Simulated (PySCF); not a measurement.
Isomers of C5H8BFO2, one conformer each; single-point electronic energies without zero-point terms and without any empirical dispersion term.

Level: PBE0/pcSseg-1 in PySCF, non-relativistic, each on one gas-phase PBE0-D3(BJ)/def2-SVP geometry that isn't relaxed in the solvent. The solvent is an IEF-PCM continuum (van der Waals radii × 1.2). Only the electrostatic response of the medium enters.

```json
{"isomer": "`C=C(/C=C/F)CB(O)O`", "relative energy, gas (kJ/mol)": "0.0", "dipole (D)": "2.67"}
{"isomer": "`C=C[C@@H]1COBO[C@H]1F`", "relative energy, gas (kJ/mol)": "13.0", "dipole (D)": "2.81"}
{"isomer": "`F[C@@H]1C[C@H]1B1OCCO1`", "relative energy, gas (kJ/mol)": "20.6", "dipole (D)": "3.36"}
```

Task: How do the relative energies look in methanol (ε = 32.61)?

Result: 
```json
{"isomer": "`C=C(/C=C/F)CB(O)O`", "relative energy, solvent (kJ/mol)": "0.0", "E(solvent) − E(gas) (kJ/mol)": "-41.5", "dipole in solvent (D)": "3.42"}
{"isomer": "`C=C[C@@H]1COBO[C@H]1F`", "relative energy, solvent (kJ/mol)": "31.9", "E(solvent) − E(gas) (kJ/mol)": "-22.6", "dipole in solvent (D)": "3.55"}
{"isomer": "`F[C@@H]1C[C@H]1B1OCCO1`", "relative energy, solvent (kJ/mol)": "38.5", "E(solvent) − E(gas) (kJ/mol)": "-23.6", "dipole in solvent (D)": "4.05"}
```

The order is unchanged. Conformers: `[CH2:1]=[C:2](/[CH:3]=[CH:4]/[F:5])[CH2:6][B:7]([OH:8])[OH:9]` with C1–C2–C3–C4 -179°, C1–C2–C6–B7 109°, C2–C6–B7–O8 169°, C6–B7–O8–H -1°, C6–B7–O9–H -178°; `[CH2:1]=[CH:2][C@@H:3]1[CH2:4][O:5][BH:6][O:7][C@H:8]1[F:9]` with C1–C2–C3–C4 3°, C2–C3–C4–O5 -70°, C3–C4–O5–B6 -28°, C4–O5–B6–O7 -1°, O5–B6–O7–C8 0°; `[F:1][C@@H:2]1[CH2:3][C@H:4]1[B:5]1[O:6][CH2:7][CH2:8][O:9]1` with C3–C4–B5–O6 -147°. `C=C(/C=C/F)CB(O)O` gains most from the continuum, while `F[C@@H]1C[C@H]1B1OCCO1` has the largest gas-phase dipole. The gains span 18.9 kJ/mol, the gas-phase energies 20.6 kJ/mol.

Run times: 6 timed runs behind this (PBE0/pcSseg-1 NMR shielding; inputs of 17 atoms) took 24 to 30 s of wall time each (median 28 s), on one thread of Arm Neoverse V2. The hosts were shared, so the times are rough.
